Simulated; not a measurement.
Polarisability of the neodymium ion Nd2+, [Xe] 4f4, at imaginary frequency. Calculated with a radial shooting solver on a logarithmic mesh with Libxc functionals: scalar-relativistic Kohn-Sham, PBE, spin-polarised, spherical densities, finite nucleus; open shells are filled with parallel spins first (spin-orbit coupling, left out, can overturn this in heavy ions); Fermi nuclear charge, rms radius 4.9123 fm. Response by self-consistent Sternheimer equations with the Hartree and adiabatic LDA kernel, the relativistic mass of each level held fixed and spin-orbit coupling left out.

| w (hartree) | alpha1(iw) (bohr^3) |
|---|---|
| 0.00266 | 13.30 |
| 0.0143 | 13.12 |
| 0.0360 | 12.32 |
| 0.0697 | 10.89 |
| 0.118 | 9.583 |
| 0.186 | 8.701 |
| 0.280 | 8.019 |
| 0.413 | 7.256 |
| 0.605 | 6.214 |
| 0.892 | 4.844 |
| 1.35 | 3.316 |
| 2.12 | 1.949 |
| 3.59 | 0.9647 |
| 6.94 | 0.3697 |
| 17.5 | 0.08349 |

Static values: alpha1 = 13.30 bohr^3 (1.972 angstrom^3; uncoupled 32.75). C6 = 66.84, triple-dipole C9 = 480.8 atomic units. One-pole (London) frequency 4 C6 / (3 alpha1^2) = 0.503 hartree, against 0.569 for minus the highest occupied eigenvalue.

Cost: the run behind this took 1.6 s (wall time) on one thread (processor not recorded).
